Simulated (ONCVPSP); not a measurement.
**Logarithmic derivatives: P, ONCV**

```
Element                 : P (Z = 15)
Generator               : ONCVPSP 4.0.1
Type                    : optimised norm-conserving Vanderbilt (ONCV)
Functional              : PBE
Relativity              : scalar-relativistic
Frozen core             : [Ne]
Valence charge          : 5
Reference configuration : 3s2 3p3
Partial waves           : 3s: rc 1.75 bohr, ncon 4, nbas 9, qcut 4.5 1/bohr, 1 projector; 3p: rc 1.30 bohr, ncon 4, nbas 8, qcut 5.1 1/bohr, 2 projectors, debl 1.7 Ha; d scattering state at 0.12 Ha: rc 1.45 bohr, ncon 5, nbas 9, qcut 7.7 1/bohr, 2 projectors, debl 3 Ha
Local potential         : polynomial inside 1.25 bohr (lpopt 5, dvloc0 1 Ha)
Core correction         : polynomial model core, fcfact 0.65
```

The phase is arctan(r·R′/R) of the radial function R(r), unwrapped; energies in Ha, scanned from -2 to 5 Ha. A pole is an energy at which the radial function vanishes at the test radius. The pseudo phase is shifted by a multiple of π to meet the all-electron one at the reference energy, and phase errors are pseudo minus all-electron; the curves can meet again beyond the range given. Levels narrower than the energy grid can be missing from the lists of poles.

Problem. For each channel, where are the poles, and over which energies does the pseudopotential scatter like the atom?

Solution.

```
channel  radius (bohr)  reference energy (Ha)  poles, all-electron  poles, pseudo  unbroken range about the reference energy with phases within 0.05 rad  phase error 1 Ha above the reference energy (rad)
      s           1.77                  -0.51                 1.29     1.07, 3.90                                                              below 1.3                                             -0.012
      p           1.32                  -0.20                 none           4.64                                                        the whole range                                             -0.000
      d           1.47                   0.12                 3.27           3.27                                                        the whole range                                             +0.000
```

Note: ghosts flagged at negative energy: p at -2490.1 eV; GHOST(+) flags only above 600 eV. A true bound ghost makes a file unfit for plane-wave use.

Phases in the d channel:

| E (Ha) | all-electron | pseudo |
| --- | --- | --- |
| -1.98 | 1.100 | 1.100 |
| -1.62 | 1.041 | 1.041 |
| -1.26 | 0.960 | 0.960 |
| -0.90 | 0.844 | 0.844 |
| -0.54 | 0.668 | 0.668 |
| -0.18 | 0.392 | 0.392 |
| 0.18 | -0.016 | -0.016 |
| 0.54 | -0.478 | -0.478 |
| 0.90 | -0.844 | -0.844 |
| 1.26 | -1.083 | -1.083 |
| 1.62 | -1.239 | -1.239 |
| 1.98 | -1.347 | -1.347 |
| 2.34 | -1.426 | -1.426 |
| 2.70 | -1.489 | -1.489 |
| 3.06 | -1.542 | -1.542 |
| 3.42 | -1.590 | -1.590 |
| 3.78 | -1.637 | -1.637 |
| 4.14 | -1.685 | -1.685 |
| 4.50 | -1.739 | -1.739 |
| 4.86 | -1.805 | -1.804 |

Timing: the ONCVPSP run behind this took 4.1 s on one thread (processor not recorded).
